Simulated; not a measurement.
Results of a calculation; reference values are marked as such.
Db IV, configuration [Rn] 5f14 6d1.75 6f0.25 (fractional occupations, a model configuration). Level of theory: Dirac Kohn-Sham, BLYP, spin-unpolarised, spherical densities, finite nucleus; open shells are shared between the two j in proportion to 2j + 1; Fermi nuclear charge, rms radius 5.96 fm (estimated from 0.836 A^(1/3) + 0.57 fm) (a radial shooting solver on a logarithmic mesh with Libxc functionals).

Normalised radial functions P(r) = r R(r) (large component), r in bohr:

| r | 7p1/2 | 6f5/2 |
|---|---|---|
| 0.0009236 | 0.0093 | 0.0000 |
| 0.001084 | 0.0105 | 0.0000 |
| 0.001282 | 0.0121 | 0.0000 |
| 0.001505 | 0.0138 | 0.0000 |
| 0.00178 | 0.0158 | 0.0000 |
| 0.002089 | 0.0181 | 0.0000 |
| 0.002471 | 0.0209 | 0.0000 |
| 0.0029 | 0.0240 | 0.0000 |
| 0.00343 | 0.0277 | 0.0000 |
| 0.004025 | 0.0319 | 0.0000 |
| 0.004724 | 0.0366 | 0.0000 |
| 0.005588 | 0.0422 | 0.0000 |
| 0.006557 | 0.0482 | 0.0000 |
| 0.007757 | 0.0550 | 0.0000 |
| 0.009103 | 0.0618 | 0.0000 |
| 0.01077 | 0.0689 | 0.0001 |
| 0.01264 | 0.0751 | 0.0001 |
| 0.01495 | 0.0802 | 0.0002 |
| 0.01754 | 0.0824 | 0.0004 |
| 0.02075 | 0.0807 | 0.0007 |
| 0.02435 | 0.0735 | 0.0011 |
| 0.02881 | 0.0586 | 0.0019 |
| 0.0338 | 0.0364 | 0.0032 |
| 0.03967 | 0.0067 | 0.0051 |
| 0.04693 | -0.0305 | 0.0083 |
| 0.05507 | -0.0669 | 0.0127 |
| 0.06514 | -0.0982 | 0.0194 |
| 0.07644 | -0.1121 | 0.0280 |
| 0.09043 | -0.1006 | 0.0397 |
| 0.1061 | -0.0602 | 0.0528 |
| 0.1255 | 0.0082 | 0.0672 |
| 0.1473 | 0.0820 | 0.0792 |
| 0.1743 | 0.1409 | 0.0864 |
| 0.2045 | 0.1517 | 0.0841 |
| 0.24 | 0.1028 | 0.0694 |
| 0.2839 | -0.0042 | 0.0391 |
| 0.3331 | -0.1227 | -0.0022 |
| 0.3941 | -0.2081 | -0.0525 |
| 0.4625 | -0.2060 | -0.0983 |
| 0.5471 | -0.1019 | -0.1334 |
| 0.642 | 0.0632 | -0.1467 |
| 0.7594 | 0.2377 | -0.1356 |
| 0.8912 | 0.3380 | -0.1024 |
| 1.054 | 0.3282 | -0.0481 |
| 1.237 | 0.2037 | 0.0178 |
| 1.463 | -0.0173 | 0.0980 |
| 1.717 | -0.2625 | 0.1822 |
| 2.015 | -0.4847 | 0.2711 |
| 2.384 | -0.6399 | 0.3641 |
| 2.798 | -0.6835 | 0.4434 |
| 3.309 | -0.6197 | 0.5028 |
| 3.884 | -0.4840 | 0.5216 |
| 4.594 | -0.3153 | 0.4911 |
| 5.391 | -0.1757 | 0.4166 |
| 6.378 | -0.0772 | 0.3072 |
| 7.484 | -0.0281 | 0.1980 |
| 8.853 | -0.0073 | 0.1037 |
| 10.39 | -0.0015 | 0.0455 |
| 12.29 | -0.0002 | 0.0148 |
| 14.42 | 0.0000 | 0.0038 |

7p1/2 (empty): eigenvalue -22.908 eV, 5 radial nodes at r = 0.0410, 0.123, 0.282, 0.606, 1.45 bohr, <r> = 3.03 bohr, 90 % of the charge inside 4.31 bohr. 6f5/2: eigenvalue -10.717 eV, 2 radial nodes at r = 0.331, 1.19 bohr, <r> = 4.41 bohr, 90 % of the charge inside 6.50 bohr.

Timing: the calculation behind this took 0.27 s of wall time on one thread (processor not recorded).
